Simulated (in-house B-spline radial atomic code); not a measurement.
Whole-atom quantities along the 26-electron series, configuration [Ar] 3d8. Breit and QED terms are first order and not part of the total energy; the density at the nucleus is averaged over the nuclear charge. Computed with an all-electron radial atomic-structure program (B-spline basis): Dirac-Hartree-Fock, average of the configuration, finite nuclei.

```tsv
ion	Z	E/Z² (Eh)	Σ<r²> (bohr²)	n(0)/Z³ (bohr⁻³)	Lamb diamagnetic shielding (ppm)	repulsion over attraction	Breit energy (eV)	self-energy (eV)	vacuum polarisation (eV)	Dirac less non-relativistic energy (Eh)
Cm70+	96	-2.8658	0.34365	8.4275	11764.7	0.049967	1047.93	1097.62	-277.3	-2818
Bk71+	97	-2.8781	0.3344	8.8789	11980.6	0.049268	1087.37	1149.74	-295.38	-2962.4
Cf72+	98	?	?	?	?	?	?	?	?	?
Es73+	99	-2.9031	0.31686	9.8351	12427.2	0.047896	1169.98	1261.04	-335.16	-3270.69
Fm74+	100	-2.916	0.30854	10.339	12658.4	0.047221	1213.23	1320.5	-357	-3435.13
Md75+	101	-2.929	0.30049	10.911	12895.8	0.046551	1257.89	1382.74	-380.46	-3607.2
No76+	102	-2.9423	0.29271	11.522	13139.3	0.045887	1303.97	1447.94	-405.56	-3787
Lr77+	103	?	?	?	?	?	?	?	?	?
Rf78+	104	-2.9696	0.27791	12.808	13645.2	0.044579	1400.57	1588.04	-460.81	-4170.66
```

Fill in the row of Cf72+.

E/Z² (Eh): -2.8905; Σ<r²> (bohr²): 0.32548; n(0)/Z³ (bohr⁻³): 9.3309; Lamb diamagnetic shielding (ppm): 12201.1; repulsion over attraction: 0.048579; Breit energy (eV): 1128.03; self-energy (eV): 1204.17; vacuum polarisation (eV): -314.58; Dirac less non-relativistic energy (Eh): -3113.08.

Fill in the row of Lr77+.

E/Z² (Eh): -2.9558; Σ<r²> (bohr²): 0.28519; n(0)/Z³ (bohr⁻³): 12.114; Lamb diamagnetic shielding (ppm): 13388.5; repulsion over attraction: 0.045232; Breit energy (eV): 1351.48; self-energy (eV): 1516.27; vacuum polarisation (eV): -432.11; Dirac less non-relativistic energy (Eh): -3974.37.

With what power of Z does the column «self-energy (eV)» change over this range?

A fit of the logarithm of its size against log Z from Z = 96 to 104 has slope 4.61. One-loop self-energy scales as Z⁴F(Zα), with F falling from low Z to about Z = 90.

Run times: 18 timed runs behind this took 0.03 to 0.84 s of wall time each (median 0.24 s), on one thread (processor not recorded).
